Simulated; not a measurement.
Reaction (ligand exchange at the Si–C bond): `[CH3][InH][CH2][SiH3]` + `NN[SiH3]` → `NN([SiH3])[SiH3]` + `[CH3][InH][CH3]`

Program: an electronic-structure code. Geometries: PBE0-D4/def2-TZVP. ΔE: electronic, gas phase. CCSD(T)/CBS is the MP2 limit (def2-TZVPP, def2-QZVPP) plus CCSD(T) − MP2 in def2-TZVPP, frozen cores. DFT in def2-TZVPP. B3LYP here is the variant with VWN-RPA as its local correlation; programs differ in this. Elements past krypton have def2 core potentials. For In outer-core shells are correlated without core-valence functions, which leaves a few kJ/mol of doubt a bond. One conformer a species, not always the lowest.

Task: Is it downhill or uphill in electronic energy at CCSD(T)/CBS, and by how much? (Best estimate.)

Result: Computed: Downhill: ΔE = -9.8 kcal/mol.

Task: What do these levels give: PBE0-D4, B3LYP-D4, ωB97M-V, B2PLYP, B3LYP, HF/def2-TZVPP, CCSD/def2-TZVPP, CCSD(T)/def2-TZVPP, HF/def2-QZVPP, SCS-MP2/def2-QZVPP, HF/CBS(def2), CCSD/CBS(def2)? (Estimate.)

Result: the program gave: PBE0-D4 -8.7, B3LYP-D4 -10.8, ωB97M-V -10.1, B2PLYP -10.6, B3LYP -10.2, HF/def2-TZVPP -11.3, CCSD/def2-TZVPP -10.5, CCSD(T)/def2-TZVPP -10.5, HF/def2-QZVPP -11.5, SCS-MP2/def2-QZVPP -10.8, HF/CBS(def2) -11.5, CCSD/CBS(def2) -9.8 kcal/mol.

Largest T1 diagnostic among the species: 0.012.

Wall times of runs on species here (9 to 13 atoms): PBE0-D4/def2-TZVPP single point (4 runs), 1.6 to 4.2 s each; PBE0-D4/def2-TZVP vibrational analysis (3 runs), 46 to 92 s each. They ran on 2 to 4 threads of Arm Neoverse V1 or Intel Xeon Platinum 8581C (where recorded). Some hosts were shared, so the times are rough. The program was a development build.
